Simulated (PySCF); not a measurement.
Cartesian coordinates (Å):
```xyz
6

N      1.1501    -0.2091    -0.0335
Si    -0.6212     0.1129     0.0183
H      2.1599    -0.3927    -0.0637
H     -1.1249    -0.9505    -0.8752
H     -0.8941    -0.0538     1.4608
H     -0.6698     1.4931    -0.5067
```
Charge +1, spin multiplicity 3.

Task: What is the computed highest occupied spin orbital and total energy (PySCF 2.14.0 with B3LYP-D3(BJ)/def2-TZVP)?

Result: 
* **highest occupied spin orbital**: -15.87 eV
* **total energy**: -346.2959 Ha
